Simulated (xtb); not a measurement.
Intended: F3Lu, charge +1, doublet, at a GFN2-xTB geometry (such geometries of metal compounds can be far from the true shape) (the multiplicity is a formal guess), atoms displaced at random by about 0.06 Å a coordinate, GFN2-xTB in xtb 6.7.1.

xtb was given this input:
```
$ xtb mol.xyz --gfn 2 --chrg 1 --uhf 1 --opt --cycles 2 --json

# file mol.xyz
4

Lu    -0.04595053     0.02970541     0.05250915
F     -1.71153638    -0.95634009     0.10724752
F     -0.03927773     1.89691110    -0.77798674
F      1.65770773    -0.77511329     0.68397358
```

What the program printed (banner, timings and long lists left out):

```

     #   Z          covCN         q      C6AA      α(0)
     1  71 Lu       1.902     1.069   228.984    32.215
     2   9 F        0.634    -0.012     9.489     3.635
     3   9 F        0.634    -0.037     9.705     3.676
     4   9 F        0.634    -0.020     9.564     3.649

 Mol. C6AA /au·bohr⁶  :        561.851885
 Mol. C8AA /au·bohr⁸  :      57492.315031
 Mol. α(0) /au        :         43.175029

Wiberg/Mayer (AO) data.
largest (>0.10) Wiberg bond orders for each atom

 ---------------------------------------------------------------------------
     #   Z sym  total        # sym  WBO       # sym  WBO       # sym  WBO
 ---------------------------------------------------------------------------
     1  71 Lu   2.987 --     3 F    1.016     4 F    0.992     2 F    0.980
     2   9 F    1.133 --     1 Lu   0.980
     3   9 F    1.159 --     1 Lu   1.016
     4   9 F    1.142 --     1 Lu   0.992
 ---------------------------------------------------------------------------

Topologies differ in total number of bonds
Writing topology from bond orders to xtbtopo.mol

molecular dipole:
                 x           y           z       tot (Debye)
 q only:       -0.185       0.371       0.659
   full:       -0.262       0.662       1.162       3.463
molecular quadrupole (traceless):
                xx          xy          yy          xz          yz          zz
 q only:       -0.248      -0.063      -0.295      -0.238       0.721       0.543
  q+dip:       -0.915      -0.257      -0.439      -0.538       1.413       1.353
   full:       -2.722      -0.648      -1.784      -1.566       3.722       4.505

optimized geometry written to: xtbopt.xyz

           -------------------------------------------------
          | TOTAL ENERGY              -14.751778944265 Eh   |
          | GRADIENT NORM               0.015117161726 Eh/α |
          | HOMO-LUMO GAP               4.478984613679 eV   |
           -------------------------------------------------

normal termination of xtb
```

### Question
Why isn't this the intended calculation, and what should change?

### Answer
--cycles 2 stops the optimiser early. The run doesn't converge: `*** FAILED TO CONVERGE GEOMETRY OPTIMIZATION IN 2 ITERATIONS ***`. Mend: leave the default.
```diff
-$ xtb mol.xyz --gfn 2 --chrg 1 --uhf 1 --opt --cycles 2 --json
+$ xtb mol.xyz --gfn 2 --chrg 1 --uhf 1 --opt --json
```
The mended run converges to -14.75706 Eh.
